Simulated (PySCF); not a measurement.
Rn (radon, neutral) across methods

[Rn], closed-shell 1S. Calculation: PySCF 2.14, in ANO-RCC-VTZP; scalar relativity by spin-free X2C-1e.

| method | E (hartree) | mean ε 5d (eV) | mean ε 6s (eV) | mean ε 6p (eV) | Σ⟨r²⟩ (bohr²) | ⟨S²⟩ |
| --- | --- | --- | --- | --- | --- | --- |
| PBE0 | -23561.40 | -49.016 | -23.808 | -8.960 | 75.80 | 0.000 |
| LDA | -23547.82 | -46.144 | -21.959 | -7.931 | 75.97 | 0.000 |
| TPSS | -23560.73 | -46.227 | -21.785 | -7.839 | 76.02 | 0.000 |
| PBEsol | -23555.07 | -45.992 | -21.730 | -7.777 | 75.93 | 0.000 |
| UHF | -23554.98584 | -56.900 | -29.119 | -11.641 | 76.18 | 0.000 |
| TPSSh | -23560.68 | -47.410 | -22.633 | -8.317 | 75.93 | 0.000 |
| r2SCAN | -23561.58 | -47.135 | -22.383 | -8.112 | 75.96 | 0.000 |

(1) Estimate the same row for PBE.

Spin-orbit coupling, which splits the p, d and f shells strongly at this Z, is absent.

Answers

(1) E (hartree) = -23561.78; mean ε 5d (eV) = -46.001; mean ε 6s (eV) = -21.654; mean ε 6p (eV) = -7.739; Σ⟨r²⟩ (bohr²) = 76.03; ⟨S²⟩ = 0.000.
